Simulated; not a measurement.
```yaml
crystal:
  periodic: [false, false, false]
  atoms:
    - {symbol: C, position_ang: [2.558122, -1.648818, -0.748487]}
    - {symbol: C, position_ang: [1.813643, -0.958263, 0.105567]}
    - {symbol: C, position_ang: [1.652994, 0.522697, 0.098169]}
    - {symbol: Ge, position_ang: [0.032686, 1.055330, -0.840734]}
    - {symbol: F, position_ang: [0.389653, 1.059947, -2.540194]}
    - {symbol: F, position_ang: [-0.269524, 2.727995, -0.485208]}
    - {symbol: C, position_ang: [-1.636293, 0.087703, -0.578448]}
    - {symbol: C, position_ang: [-1.855026, -0.238326, 0.858454]}
    - {symbol: C, position_ang: [-2.603435, 0.468574, 1.695488]}
    - {symbol: H, position_ang: [3.135211, -1.158015, -1.525743]}
    - {symbol: H, position_ang: [2.615368, -2.729256, -0.698045]}
    - {symbol: H, position_ang: [1.250645, -1.497316, 0.864700]}
    - {symbol: H, position_ang: [2.473849, 1.019030, -0.424350]}
    - {symbol: H, position_ang: [1.589248, 0.933946, 1.108195]}
    - {symbol: H, position_ang: [-2.420259, 0.738305, -0.972500]}
    - {symbol: H, position_ang: [-1.588445, -0.809218, -1.200273]}
    - {symbol: H, position_ang: [-1.333788, -1.115916, 1.235191]}
    - {symbol: H, position_ang: [-3.141387, 1.352923, 1.368940]}
    - {symbol: H, position_ang: [-2.705161, 0.184281, 2.735678]}
basis:
  gaussian: {orbitals: aug-cc-pVDZ, final_grid: {core_spheres: 1, valence_spheres: 1, degree: 1}}
hamiltonian: {xc: {name: PBE}}
accuracy: high
```

```sh
$ dft run in.yaml --threads 4 --pin off --events-out ev --progress --plain --max-ram 46080MiB --backend cuda --devices 0, --max-vram 37GiB
```

Output, abridged:

```
Functional definition: PBE
6047 factors; integrals over basis functions are off by at most 4.6e-9 eV
mean field evaluation 1: about -68287.3664 eV, gradient 1.1e2 eV
mean field evaluation 2: about -68234.0134 eV, gradient 1.8e2 eV
mean field evaluation 4: about -68315.2862 eV, gradient 2.2e1 eV
mean field evaluation 8: about -68230.9488 eV, gradient 1.7e2 eV
mean field evaluation 16: about -68531.1403 eV, gradient 2.3e1 eV
mean field evaluation 32: about -68547.4270 eV, gradient 6.1e0 eV
mean field evaluation 64: about -68519.3412 eV, gradient 1.0e2 eV
mean field evaluation 96: about -68547.2935 eV, gradient 1.9e0 eV
mean field evaluation 128: about -68544.7872 eV, gradient 9.0e0 eV
mean field evaluation 160: about -68546.6279 eV, gradient 2.9e0 eV
mean field evaluation 192: about -68547.4651 eV, gradient 1.4e0 eV
mean field -68547.55362929 eV, -2519.0761326759 hartree, gradient 2.9e-8 eV, S^2 0.000000; 10 other end points of the search recorded, 0 dependent functions left out
reference -68547.55363289 eV, -2519.0761328080 hartree; 48, 48 occupied and 262, 262 virtual orbitals, 6047 factors
Total energy: -68547.55363289 eV, -2519.0761328080 hartree
```

(1) Something in this input is off. What?

Results:

(1) The integration grid is far too coarse. The run converged. The result belongs to that input, not to the molecule as meant.
